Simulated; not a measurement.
Q: Bk85+, configuration [Ne] 3s2. Method: Dirac Kohn-Sham, PBE, spin-unpolarised, spherical densities, point nucleus; computed with a radial shooting solver on a logarithmic mesh with Libxc functionals. Some entries of the table are withheld. Estimate them.

| orbital | occ. | eigenvalue (eV) | <r> (bohr) | <1/r> (bohr^-1) |
|---|---|---|---|---|
| 1s1/2 | 2 | -140940.8 | 0.01256 | 136.2 |
| 2s1/2 | 2 | -33612.13 | 0.05131 | 35.27 |
| 2p1/2 | 2 | (1) | (2) | (3) |
| 2p3/2 | 4 | (4) | (5) | (6) |
| 3s1/2 | 2 | -13698.47 | (7) | 13.81 |

A: 
(1) 2p1/2 eigenvalue (eV): -32873.79
(2) 2p1/2 <r> (bohr): 0.04120
(3) 2p1/2 <1/r> (bohr^-1): 35.03
(4) 2p3/2 eigenvalue (eV): -27729.24
(5) 2p3/2 <r> (bohr): 0.05178
(6) 2p3/2 <1/r> (bohr^-1): 24.58
(7) 3s1/2 <r> (bohr): 0.1261

The calculation behind this took 0.05 s on one thread (processor not recorded).
